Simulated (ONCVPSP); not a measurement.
## What one change does to a pseudopotential (plutonium (Pu), ONCV)

ONCVPSP 4.0.1 input, shortened (lines: element, Z, core and valence counts, functional; n l f; lmax; l rc ep ncon nbas qcut; lloc lpopt rc5 dvloc0; l nproj debl; icmod fcfact rcfact), PBE, scalar-relativistic:

```
  Pu 94.00   13    4        4      upf
    1    0    2.00
    2    0    2.00
    2    1    6.00
    3    0    2.00
    3    1    6.00
    3    2   10.00
    4    0    2.00
    4    1    6.00
    4    2   10.00
    4    3   14.00
    5    0    2.00
    5    1    6.00
    5    2   10.00
    5    3    6.00
    6    0    2.00
    6    1    6.00
    7    0    1.00
    3
    0    2.35    0.00    4    8    6.60
    1    1.70    0.00    4    7    4.30
    2    2.05    0.07    4    7    5.30
    3    1.90    0.00    4    9   10.10
    4    5    1.10    0.00
    0    2    2.80
    1    2    3.10
    2    3    2.20
    3    1    3.10
    0    0.00    0.00
```

In the d channel the program set the typed energies aside and used 0.050, 2.250, 4.450 Ha.

Change: reference 5f6 6s2 6p6 7s2.

Cutoffs: the cutoffs (Ha) at which the residual kinetic energy of the hardest occupied pseudo-wave falls to 1 and 0.1 mHa per electron; they do not see the model core or the augmentation charge, which bear on the density cutoff. Errors are all-electron minus pseudo energies relative to the spin-unpolarised reference configuration.

Q: What does the change do?

A: The potential gets neither clearly harder nor softer (41 Ha and 50 Ha → 41 Ha and 50 Ha); the bound ghosts move from p, s to d, p, s; the number of tests with a reliable result goes from 4 to 3.

| quantity | base | changed |
| --- | --- | --- |
| cutoff, loose | 41 Ha | 41 Ha |
| cutoff, tight | 50 Ha | 50 Ha |
| loose cutoff by channel | s 13 Ha, p 41 Ha, f 37 Ha | s 13 Ha, p 41 Ha, f 36 Ha |
| bound ghosts | s, p | s, d, p |
| GHOST(+) flags under 300 eV | d at 142.1 eV | d at 235.7 eV |
| tests with a reliable result | 4 of 4 | 3 of 4 |
| s: phases at 2.38 bohr within 0.05 rad from the reference energy up to (Ha; the scan ends near 5) | 4.5 | 4.7 |
| p: phases at 1.72 bohr within 0.05 rad from the reference energy up to (Ha; the scan ends near 5) | to the end of the scan | to the end of the scan |
| d: phases at 2.09 bohr within 0.05 rad from the reference energy up to (Ha; the scan ends near 5) | 5.0 | to the end of the scan |
| f: phases at 1.93 bohr within 0.05 rad from the reference energy up to (Ha; the scan ends near 5) | 1.3 | 1.5 |

 A true bound ghost makes a file unfit for plane-wave use even where its test errors are small: the radial tests pick states by their node count and pass the ghost by.

The phases are scanned on a grid, which can step over a narrow ghost, so a range of agreement may be shorter than given.

Time and hardware: of two timed runs behind this, the shorter took 7.6 s of wall time and the longer 8.4 s, on one thread (processor not recorded).
